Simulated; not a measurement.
The numbers below are computed, except where a source is named.
Ionisation of the bohrium ion Bh+, [Rn] 5f14 6d4 7s2, to Bh2+, [Rn] 5f14 6d4 7s1, under several functionals. Scalar-relativistic Kohn-Sham, spin-unpolarised, spherical densities, finite nucleus; a radial shooting solver on a logarithmic mesh with Libxc functionals.

functional,E(Bh+) (hartree),Exc (hartree),IE (eV),-e(HOMO) (eV),<r> HOMO (bohr),IE error (eV)
MS2 meta-GGA,-41479.0757,-622.1095,18.833,13.061,2.045,+1.333
TASK exchange with Perdew-Wang LDA correlation,-41482.7790,-619.8746,19.248,13.013,2.018,+1.748
revPBE,-41480.2863,-625.6839,18.730,12.937,2.048,+1.230
HCTH/407,-41498.5499,-644.6536,18.876,13.233,2.031,+1.376
"LDA (Slater exchange, VWN5 correlation)",-41459.9577,-605.5966,19.136,13.278,2.045,+1.636
exchange-only LDA,-41448.2437,-593.7886,17.952,11.974,2.066,+0.452
PBE,-41479.4904,-624.8631,18.822,13.001,2.049,+1.322
BP86,-41483.0302,-628.3559,19.009,13.153,2.048,+1.509

NIST Atomic Spectra Database: 17.5 eV (semi-empirical). Closest: exchange-only LDA. The Delta-SCF values span 1.30 eV, the total energies 50.31 hartree. The highest occupied level is 6d. Spin polarisation and multiplet splitting are left out, so open shells lie too high by an amount that depends on their filling. Spin-orbit splitting is averaged out at the scalar-relativistic level.

Beside tabulated values, note that spin-unpolarised runs miss the spin-polarisation part of the exchange energy of open shells, and scalar-relativistic runs lack spin-orbit coupling.

Cost: 16 timed runs behind this took 0.18 to 0.22 s of wall time each (median 0.21 s), on one thread (processor not recorded).
